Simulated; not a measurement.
All-electron atom: Cs2+ in [Kr] 4d9.75 5s2 5p5 6s0.25 (fractional occupations, a model configuration).

Calculated with a radial shooting solver on a logarithmic mesh with Libxc functionals: non-relativistic Kohn-Sham, Tao-Mo meta-GGA, spin-polarised, spherical densities, point nucleus; open shells are filled with parallel spins first (spin-orbit coupling, left out, can overturn this in heavy ions); meta-GGA in the generalised Kohn-Sham scheme; relativity is left out, which matters for an element this heavy.

Energy parts (eV):
total: -205540.20
kinetic: 205472.03
electron-nucleus: -486203.54
Hartree: 80216.24
exchange-correlation: -5024.94

Orbitals (lengths in bohr, moments of r in powers of bohr; <r^-3> diverges for s and p1/2):
orbital  occ.  eigenvalue (eV)     <r^2>  <r^-3>   <1/r>      <r^4>
1s up       1        -34280.91  0.001020       -   54.49  2.628e-06
1s down     1        -34280.86  0.001020       -   54.49  2.628e-06
2s up       1        -5253.267   0.01652       -   12.53  0.0004620
2s down     1        -5253.146   0.01652       -   12.53  0.0004620
2p up       3        -4947.237   0.01239    5501   12.54  0.0003000
2p down     3        -4947.119   0.01239    5501   12.54  0.0003000
3s up       1        -1108.800    0.1116       -   4.610    0.01878
3s down     1        -1108.744    0.1116       -   4.610    0.01877
3p up       3        -979.0633    0.1064    1050   4.534    0.01785
3p down     3        -978.9768    0.1063    1050   4.534    0.01785
3d up       5        -739.8026   0.08847   172.6   4.407    0.01413
3d down     5        -739.6640   0.08846   172.6   4.407    0.01412
4s up       1        -225.0686    0.5889       -   1.911     0.5049
4s down     1        -224.7076    0.5891       -   1.910     0.5050
4p up       3        -178.2304    0.6391   213.5   1.815     0.6130
4p down     3        -177.8635    0.6390   213.3   1.814     0.6124
4d up       5         -97.6188    0.7935   28.25   1.597      1.041
4d down  4.75         -97.2120    0.7919   28.27   1.598      1.034
5s up       1         -42.5510     3.481       -  0.7352      17.62
5s down     1         -41.5474     3.491       -  0.7353      17.77
5p up       3         -30.5964     4.388   28.87  0.6519      28.84
5p down     2         -29.6342     4.418   28.72  0.6501      29.26
5d up       0         -13.6975     8.920   2.344  0.4614      131.4
5d down     0         -12.8534     8.829   2.323  0.4615      127.9
6s up    0.25         -11.9184     19.88       -  0.2990      557.4
6p up       0          -9.2285     26.65   4.496  0.2559      998.7

The highest occupied level is 6s up at -11.918 eV. The configuration is held as typed, so some empty levels lie below it. Spin moment in Bohr magnetons: 1.5. The electron density at the nucleus is 1.177e+05 e/bohr^3. The spin density at the nucleus is 1.664 e/bohr^3 (1s -0.056, 2s -0.113, 3s 0.031, 4s 0.288, 5s -0.122, 6s 1.636). Summed over all electrons, <r^2> = 48.54 bohr^2, which gives a Langevin (diamagnetic) susceptibility term of -38.4 x 10^-6 cm^3/mol.

Time and hardware: the run behind this took 0.3 s of wall time on one thread of Arm Neoverse N1. The host was shared, so the time is rough.
